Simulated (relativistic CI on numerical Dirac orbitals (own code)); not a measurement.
**Charge states of protactinium**

Computed by Dirac-Coulomb-Breit CI, KLI orbitals optimised for each configuration, a model potential for QED, valence Slater integrals scaled by 0.9 (own radial code, finite nucleus).

Each species is treated in one configuration, given outside its closed core. Radial values are for the open shell of highest l, unscaled and averaged over j; ζ includes the Breit term. Labels give the leading LS character, summed over repeated terms.

```
  Ion  Configuration  Its lowest level  LS weight (%)  ⟨r⟩ (bohr)  ⟨r²⟩ (bohr²)  F² (cm⁻¹)  F⁴ (cm⁻¹)       Next level    E (cm⁻¹)
Pa⁴⁸⁺            4d7            4F_9/2             55      0.3183         0.116     313600     213600  J = 3/2 (mixed)       50153
Pa⁴⁹⁺            4d6     J = 4 (mixed)             42      0.3164        0.1146     315300     214800    J = 2 (mixed)       31869
Pa⁵⁰⁺            4d5   J = 5/2 (mixed)             27      0.3146        0.1133     317000     216000  J = 5/2 (mixed)      379840
Pa⁵¹⁺            4d4              3P_0             61      0.3128         0.112     318700     217200             5D_1      404040
Pa⁵²⁺            4d3                 ?              ?           ?             ?          ?          ?                ?           ?
Pa⁵³⁺            4d2              3F_2             71      0.3093        0.1095     322000     219600             3P_0       91858
Pa⁵⁴⁺             4d            2D_3/2            100      0.3075        0.1083                                 2D_5/2      463390
Pa⁵⁵⁺   3d10 4s2 4p6              1S_0            100                                                                             
Pa⁵⁶⁺   3d10 4s2 4p5           2P°_3/2            100      0.3061        0.1065                                2P°_1/2   2.313e+06
Pa⁵⁷⁺   3d10 4s2 4p4              3P_2             68      0.3048        0.1056     329800                        1S_0       93414
Pa⁵⁸⁺   3d10 4s2 4p3   J = 3/2 (mixed)             49      0.3035        0.1047     331000                     4S°_3/2  2.2903e+06
Pa⁵⁹⁺   3d10 4s2 4p2              3P_0             68      0.3022        0.1038     332200                        3P_1  2.3246e+06
Pa⁶⁰⁺    3d10 4s2 4p           2P°_1/2            100       0.301         0.103                                2P°_3/2   2.409e+06
Pa⁶¹⁺       3d10 4s2              1S_0            100                                                                             
Pa⁶²⁺        3d10 4s            2S_1/2            100      0.2885       0.09397                                                   
Pa⁶³⁺           3d10              1S_0            100                                                                             
Pa⁶⁴⁺            3d9            2D_5/2            100      0.1346       0.02102                                 2D_3/2   1.452e+06
Pa⁶⁵⁺            3d8              3F_4             84      0.1338       0.02075     762200     492000    J = 2 (mixed)       93894
Pa⁶⁶⁺            3d7            4F_9/2             53       0.133       0.02049     767500     495600  J = 3/2 (mixed)      137330
Pa⁶⁷⁺            3d6     J = 4 (mixed)             43      0.1322       0.02023     772800     499200    J = 2 (mixed)       88920
Pa⁶⁸⁺            3d5   J = 5/2 (mixed)             28      0.1314       0.01998     778000     502800  J = 5/2 (mixed)  1.4002e+06
Pa⁶⁹⁺            3d4              3P_0             62      0.1306       0.01974     783200     506300             5D_1  1.4658e+06
Pa⁷⁰⁺            3d3   J = 3/2 (mixed)             43      0.1298        0.0195     788400     509800           4F_5/2  1.4903e+06
Pa⁷¹⁺            3d2              3F_2             70      0.1291       0.01926     793600     513400             3P_0      243070
```

(1) Fill in the row of Pa⁵²⁺.

Results:

(1) Its lowest level J = 3/2 (mixed); LS weight (%) 42; ⟨r⟩ (bohr) 0.311; ⟨r²⟩ (bohr²) 0.1107; F² (cm⁻¹) 320400; F⁴ (cm⁻¹) 218400; Next level 4F_5/2; E (cm⁻¹) 412030.

Time and hardware: 24 timed runs behind this took 0.04 to 0.07 s of wall time each (median 0.05 s), on one thread (processor not recorded).
